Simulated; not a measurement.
Computed with an electronic-structure code on PBE0-D4/def2-TZVP structures; ΔE is electronic, products minus reactants. CCSD(T)/CBS adds triple-zeta CCSD(T) − MP2 to the extrapolated MP2 energy (def2 sets, frozen cores). Functionals use def2-TZVPP. B3LYP here is the variant with VWN-RPA as its local correlation; programs differ in this. HSE06 is defined as in plane-wave codes. def2 core potentials past Kr. For In outer-core shells are correlated without core-valence functions, which leaves a few kJ/mol of doubt a bond. Each species was taken in one conformer, which may not be the lowest.

Reaction (formal exchange of groups at a C–C bond): `CC(C)C(C)C(C)C` + `CC[O][InH2]` → `CC(C)[O][InH2]` + `CCC(C)C(C)C`

```tsv
level	ΔE (kcal/mol)	difference from CCSD(T)/CBS
BLYP-D4	-6.6	-0.2
HSE06-D4	-6.4	0.0
CAM-B3LYP-D4	-6.8	-0.4
ωB97M-V	-6.1	0.3
BLYP	-8.5	-2.1
PBE0	-7.2	-0.8
B3LYP	-8.1	-1.7
CCSD(T)/def2-TZVPP	-6.3	0.1
HF/CBS(def2)	-8.6	-2.2
CCSD/CBS(def2)	-6.7	-0.3
CCSD(T)/CBS	-6.4	0
```

Largest T1 diagnostic among the species: 0.016.

Leaving LDA and LC-ωPBE aside and taking each functional with its dispersion term where it has one, the values, not all of them listed here, spread over 1.5 kcal/mol, from B2PLYP to revPBE-D4. LDA lies +1.7 kcal/mol from PBE without D4. In def2-TZVPP, CCSD(T) changes the Hartree–Fock value by +2.3 kcal/mol (the triples alone add +0.3 kcal/mol) and MP2 changes it by +2.5 kcal/mol. The D4 term adds +1.5 kcal/mol with B3LYP and +0.9 kcal/mol with PBE0; it sums over pairs of atoms, weighted by their polarisabilities, and B3LYP, whose exchange is more repulsive, gets the larger term.

CCSD(T)/CBS has its own doubt, a few kJ/mol and more with outer-core shells, so smaller differences from it don't rank the levels.

Wall-clock times of runs on species here (11 to 26 atoms): BLYP-D4/def2-TZVPP single point (4 runs), 2 to 4.9 s each on 2 to 6 threads, plus one NVIDIA H100 GPU for 3 of the runs; PBE0-D4/def2-TZVP vibrational analysis (2 runs), 1.9 to 5.3 min each on 2 threads, plus one NVIDIA H100 GPU for one of the runs. The processor was AMD EPYC 7R13 (where recorded). Some hosts and some GPUs were shared, and the program was a development build.
